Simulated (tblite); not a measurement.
Parent: `[F:1][C:2]([F:3])([F:4])[CH2:5][CH2:6][CH2:7][SiH3:8]` with C2–C5–C6–C7 180°, C5–C6–C7–Si8 180°, C4H9F3Si.

Computed geometry: GFN2-xTB, gas phase. One conformer each, not checked by frequencies here.

| coordinate of the parent | value |
| --- | --- |
| F1–C2 | 1.342 Å |
| C2–F3 | 1.342 Å |
| C2–F4 | 1.345 Å |
| C2–C5 | 1.513 Å |
| C5–C6 | 1.531 Å |
| C6–C7 | 1.524 Å |
| C7–Si8 | 1.906 Å |
| F1–C2–F3 | 106.4° |
| F1–C2–F4 | 106.3° |
| F1–C2–C5 | 112.7° |
| F3–C2–F4 | 106.3° |
| F3–C2–C5 | 112.7° |
| F4–C2–C5 | 112.0° |
| C2–C5–C6 | 111.5° |
| C5–C6–C7 | 111.4° |
| C6–C7–Si8 | 112.6° |

Problem. How does the shared frame change in `[CH:1]#[C:2][C@@H:3]([CH2:4][SiH3:5])[CH2:6][C:7]([F:8])([F:9])[F:10]` with C2–C3–C4–Si5 -64°, C2–C3–C6–C7 69°, C6H9F3Si? Atoms pair as F1 = F9, C2 = C7, F3 = F10, F4 = F8, C5 = C6, C6 = C3, C7 = C4, Si8 = Si5 (parent first).

Solution. 
```tsv
parent	relative	value in the relative	change
F1–C2	F9–C7	1.343 Å	+0.001
C2–F3	C7–F10	1.338 Å	-0.004
C2–F4	C7–F8	1.347 Å	+0.002
C2–C5	C7–C6	1.515 Å	+0.002
C5–C6	C6–C3	1.541 Å	+0.010
C6–C7	C3–C4	1.532 Å	+0.008
C7–Si8	C4–Si5	1.907 Å	+0.001
F1–C2–F3	F9–C7–F10	106.6°	+0.2
F1–C2–F4	F9–C7–F8	106.1°	-0.2
F1–C2–C5	F9–C7–C6	112.5°	-0.2
F3–C2–F4	F10–C7–F8	106.1°	-0.2
F3–C2–C5	F10–C7–C6	114.0°	+1.3
F4–C2–C5	F8–C7–C6	111.1°	-0.9
C2–C5–C6	C7–C6–C3	112.8°	+1.3
C5–C6–C7	C6–C3–C4	110.4°	-1.0
C6–C7–Si8	C3–C4–Si5	113.2°	+0.6
```

Of the parent's bonds, C5–C6 changes most (+0.010 Å). Bonds of the relative outside the shared frame: C1≡C2 1.196, C2–C3 1.452 Å. Point group Cs → C1.

Problem. How does the shared frame change in `[F:1][C:2]([F:3])([Cl:4])[CH2:5][CH2:6][CH2:7][SiH3:8]` with F1–C2–C5–C6 -177°, C2–C5–C6–C7 177°, C5–C6–C7–Si8 180°, C4H9ClF2Si? Atoms pair as F1 = F3, C2 = C2, F4 = F1, C5 = C5, C6 = C6, C7 = C7, Si8 = Si8 (parent first).

Solution. 
```
   parent   relative  value in the relative  change
    F1–C2      F3–C2                1.347 Å  +0.005
    C2–F4      C2–F1                1.349 Å  +0.004
    C2–C5      C2–C5                1.514 Å  +0.001
    C5–C6      C5–C6                1.530 Å  -0.001
    C6–C7      C6–C7                1.524 Å   0.000
   C7–Si8     C7–Si8                1.906 Å   0.000
 F1–C2–F4   F3–C2–F1                 105.4°    -0.9
 F1–C2–C5   F3–C2–C5                 111.8°    -0.9
 F4–C2–C5   F1–C2–C5                 111.3°    -0.7
 C2–C5–C6   C2–C5–C6                 112.3°    +0.8
 C5–C6–C7   C5–C6–C7                 111.4°     0.0
C6–C7–Si8  C6–C7–Si8                 112.7°    +0.1
```

Of the parent's bonds, F1–C2 and C2–F4 change most and about equally (+0.004 to +0.005 Å). Bonds of the relative outside the shared frame: C2–Cl4 1.788 Å. Point group Cs → C1.

Timing: 3 timed runs behind this (GFN2-xTB geometry optimisation; inputs of 17 to 19 atoms) took 0.3 to 1 s of wall time each, on one thread of Arm Neoverse N1 or Arm Neoverse V1. The hosts were shared with other jobs, which can slow a run.
